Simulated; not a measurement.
A set of 12 reactions (isomerisation), with CCSD(T)/CBS values in kJ/mol:

```
                                        reaction      ΔE
             `C[CH2][Ge][SH]` → `C[C](=S)[GeH3]`   124.2
 `O=C(O)c1cccc2ccccc12` → `O=C(O)c1ccc2ccccc2c1`   -17.4
      `[CH3][GeH]1[CH2][NH]1` → `C/C=[N]\[GeH3]`   -35.9
                `CB[C@@H]1O[C@@H]1N` → `COCBC=N`    42.6
`F[SiH2]O[SiH](Cl)Cl` → `O[Si@H](Cl)[Si@H](F)Cl`   143.7
                  `C=COC[SiH3]` → `CC1OC[SiH2]1`    -4.9
      `[CH3][GeH]1[CH2][NH]1` → `C=[C](N)[GeH3]`   -20.0
                   `C=COC[SiH3]` → `C[SiH2]CC=O`  -133.0
     `OC(O)([SiH3])[SiH3]` → `OC(O)[SiH2][SiH3]`   -35.2
`FC1=C(F)[C@@H](F)[C@@H]1F` → `F/C=C(/F)C=C(F)F`   -26.5
       `OC(O)([SiH3])[SiH3]` → `C[SiH2]O[SiH2]O`  -516.0
                   `C=CCCC(C)C` → `CC/C=C(\C)CC`    -8.9
```

Isolated molecules relaxed with PBE0-D4/def2-TZVP; ΔE leaves out vibrations. CBS: MP2 limit from def2 TZ/QZ plus the TZ coupled-cluster correction, frozen cores. Double bonds are as drawn, so ΔE can hold a change between cis and trans. Functionals use def2-TZVPP. For Ge outer-core shells are correlated without core-valence functions, which leaves a few kJ/mol of doubt a bond. Scalar relativity is left out up to krypton. One conformer a species, not always the lowest. Close contacts that the SMILES don't draw, and that count in the energies: N···B 1.74 Å in `CB[C@@H]1O[C@@H]1N`.

Task: Give the mean, mean absolute and largest difference (level minus CCSD(T)/CBS, kJ/mol) for: PBE-D4, ωB97X-V, ωB97M-V, B2PLYP, PBE, r2SCAN, HF/def2-TZVPP, MP2/def2-TZVPP, SCS-MP2/def2-TZVPP, CCSD/def2-TZVPP, HF/def2-QZVPP, MP2/def2-QZVPP, SCS-MP2/def2-QZVPP, HF/CBS(def2). (Best estimate.)

Result: Computed: 
```
             level   mean  mean absolute  largest
            PBE-D4    1.5           12.6     52.5
           ωB97X-V   -0.7            6.1     18.0
           ωB97M-V    0.2            4.7     10.6
            B2PLYP   -4.3            6.2    -14.7
               PBE    0.9           12.1     49.8
            r2SCAN   -2.1            6.0    -17.1
     HF/def2-TZVPP  -14.6           23.6    -65.3
    MP2/def2-TZVPP    0.4            7.7     19.9
SCS-MP2/def2-TZVPP   -2.3            5.0    -15.0
   CCSD/def2-TZVPP   -3.0            4.5    -11.1
     HF/def2-QZVPP  -14.7           24.2    -66.1
    MP2/def2-QZVPP    1.3            8.3     20.1
SCS-MP2/def2-QZVPP   -1.7            4.8    -16.4
      HF/CBS(def2)  -14.7           24.3    -66.2
```

The largest T1 diagnostic in the set is 0.014, for `C[C](=S)[GeH3]` (customary mark 0.02).

CCSD(T)/CBS is a level of theory with its own doubt, and the functionals carry their triple-zeta basis error, so these figures describe this set and don't rank the functionals.

Wall times of runs on species here (9 to 21 atoms): PBE-D4/def2-TZVPP single point (21 runs), 1.2 to 29 s each on 2 to 8 threads, plus one NVIDIA H100 GPU for 4 of the runs; wB97X-V/def2-TZVPP single point (21 runs), 3.2 to 14 s each on 2 to 8 threads, plus one NVIDIA H100 GPU for 4 of the runs; B97M-V/def2-TZVPP single point (14 runs), 3.6 to 19 s each on 2 to 8 threads, plus one NVIDIA H100 GPU for 4 of the runs; MP2/def2-QZVPP single point (21 runs), 6.5 to 42 s each on 2 to 8 threads, plus one NVIDIA H100 GPU for 4 of the runs; PBE0-D4/def2-TZVP relaxation (21 runs), 10 s to 2.3 min each on 2 to 8 threads, plus one NVIDIA H100 GPU for 4 of the runs; PBE0-D4/def2-TZVP vibrational analysis (10 runs), 73 s to 4.2 min each on 4 to 8 threads. They ran on various AMD EPYC, Arm Neoverse and Intel Xeon processors. The hosts and some GPUs were shared, so the times are rough. The program was a development build.
